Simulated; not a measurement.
Q: Predict a relaxed structure of In(AsMe3)H3 (C₃H₁₂AsIn), charge 0, singlet, at PBE-D4/def2-SVP.

A: 
```xyz
17

In    2.045    1.334    1.418
As    0.014    0.001    0.008
C    -1.807    0.166    0.721
C    -0.263    0.538   -1.860
C     0.170   -1.947   -0.180
H    -2.531   -0.387    0.090
H    -2.083    1.237    0.756
H    -1.827   -0.237    1.752
H    -0.500    1.619   -1.892
H     0.672    0.366   -2.426
H    -1.090   -0.039   -2.319
H     1.117   -2.184   -0.702
H     0.200   -2.404    0.828
H    -0.685   -2.358   -0.752
H     1.946    0.371    2.881
H     1.284    2.915    1.398
H     3.337    1.008    0.278
```
Point group C3 (tolerance 0.1 Å). This is one stationary point.

In the def2 sets In takes a core potential; there is no spin–orbit coupling.

Timing: the PBE-D4/def2-SVP relaxation behind this (17 atoms in its input) took 8 s (wall time) on 4 threads of Arm Neoverse V1. The host was shared, and the program was a development build.
